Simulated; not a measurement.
The numbers below are computed, except where a source is named.
Q: Species: Pa. Configuration: [Rn] 5f2 6d1 7s2. Level of theory: scalar-relativistic Kohn-Sham, BLYP, spin-polarised, spherical densities, point nucleus; open shells are filled with parallel spins first (spin-orbit coupling, left out, can overturn this in heavy ions) (a radial shooting solver on a logarithmic mesh with Libxc functionals). Some entries of the table are withheld. Estimate them.

| orbital | occ. | eigenvalue (eV) | r(max) (bohr) |
|---|---|---|---|
| 1s down | 1 | -113063.9 | 0.008273 |
| 1s up | 1 | -113063.9 | 0.008273 |
| 2s up | 1 | -21051.11 | 0.04907 |
| 2s down | 1 | -21051.10 | 0.04907 |
| 2p up | 3 | -17542.53 | 0.04184 |
| 2p down | 3 | -17542.52 | 0.04184 |
| 3s up | 1 | -5293.823 | 0.1388 |
| 3s down | 1 | -5293.671 | 0.1388 |
| 3p up | 3 | -4317.682 | 0.1414 |
| 3p down | 3 | -4317.525 | 0.1414 |
| 3d up | 5 | -3459.326 | 0.1155 |
| 3d down | 5 | -3459.200 | 0.1155 |
| 4s up | 1 | -1338.191 | 0.3094 |
| 4s down | 1 | -1338.080 | 0.3094 |
| 4p up | 3 | -1019.373 | 0.3304 |
| 4p down | 3 | -1019.280 | 0.3304 |
| 4d up | 5 | -694.5584 | 0.3337 |
| 4d down | 5 | -694.4566 | 0.3337 |
| 4f up | 7 | -348.4766 | 0.2907 |
| 4f down | 7 | -348.3207 | 0.2907 |
| 5s up | 1 | -294.5292 | 0.6459 |
| 5s down | 1 | -293.9862 | 0.6456 |
| 5p up | 3 | -196.8108 | 0.7180 |
| 5p down | 3 | -196.0848 | 0.7175 |
| 5d up | 5 | -93.1101 | 0.8157 |
| 5d down | 5 | -92.1733 | 0.8147 |
| 6s up | 1 | -45.9189 | 1.382 |
| 6s down | 1 | -44.7360 | 1.382 |
| 6p up | 3 | -22.5761 | 1.652 |
| 6p down | 3 | -21.4880 | 1.653 |
| 7s up | 1 | -4.1755 | 3.506 |
| 7s down | 1 | -3.7529 | 3.582 |
| 5f up | 2 | -2.5143 | (1) |
| 6d up | 1 | -2.4412 | 2.465 |
| 6d down | 0 | -1.7988 | 2.522 |
| 5f down | 0 | -1.4206 | (2) |

A: 
(1) 5f up r(max) (bohr): 1.115
(2) 5f down r(max) (bohr): 1.113

Time and hardware: the calculation behind this took 0.47 s on one thread of Arm Neoverse N1. The host was shared with other jobs.
